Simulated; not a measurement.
Gas-phase electronic energies from the program, PBE0-D4/def2-TZVP geometries. CCSD(T)/CBS is the MP2 limit (def2-TZVPP, def2-QZVPP) plus CCSD(T) − MP2 in def2-TZVPP, frozen cores. This one scheme is used for every species. Functionals use def2-TZVPP. B3LYP here is the variant with VWN-RPA as its local correlation; programs differ in this. Elements past krypton have def2 core potentials. For I, Sn outer-core shells are correlated without core-valence functions, which leaves a few kJ/mol of doubt a bond.

`[CH3][SnH]([F])[SiH3]` + HI → `[CH3][SnH]([F])[I]` + SiH₄  (cleavage of the Sn–Si bond)

**Question.** Is it downhill or uphill in electronic energy at CCSD(T)/CBS, and by how much? (Best estimate.)

**Answer.** Computed: Downhill: ΔE = -98.2 kJ/mol.

**Question.** What do these levels give: BLYP-D4, B97M-V, PBE0-D4, B3LYP-D4, r2SCANh-D4, r2SCAN0-D4, PBE-QIDH, r2SCAN0, CCSD/def2-SVP, HF/def2-TZVPP, CCSD(T)/def2-TZVPP, MP2/CBS(def2)? (An estimate is asked.)

**Answer.** The program gave: BLYP-D4 -89.6, B97M-V -89.0, PBE0-D4 -88.2, B3LYP-D4 -93.0, r2SCANh-D4 -93.8, r2SCAN0-D4 -95.0, PBE-QIDH -94.8, r2SCAN0 -95.2, CCSD/def2-SVP -94.5, HF/def2-TZVPP -111.1, CCSD(T)/def2-TZVPP -88.5, MP2/CBS(def2) -108.7 kJ/mol.

Largest T1 diagnostic among the species: 0.013.

At CCSD(T), def2-SVP lies +4.5 kJ/mol from the extrapolated value and def2-TZVPP +9.7 kJ/mol. Leaving LDA and LC-ωPBE aside and taking each functional with its dispersion term where it has one, the values, not all of them listed here, spread over 17.4 kJ/mol, from BHLYP-D4 to PBE-D4. LDA lies +5.1 kJ/mol from PBE without D4.

Wall times of runs on species here (2 to 11 atoms): BLYP-D4/def2-TZVPP single point (4 runs), 0.3 to 2 s each; r2SCAN0-D4/def2-TZVPP single point (4 runs), 0.6 to 4.4 s each; B97M-V/def2-TZVPP single point (4 runs), 0.9 to 6.5 s each; CCSD(T)/def2-TZVPP single point (4 runs), 0.8 s to 2.6 min each. They ran on 2 to 4 threads of AMD EPYC 7B13 or Intel Xeon Platinum 8488C (where recorded). Some hosts were shared, so the times are rough. The program was a development build.
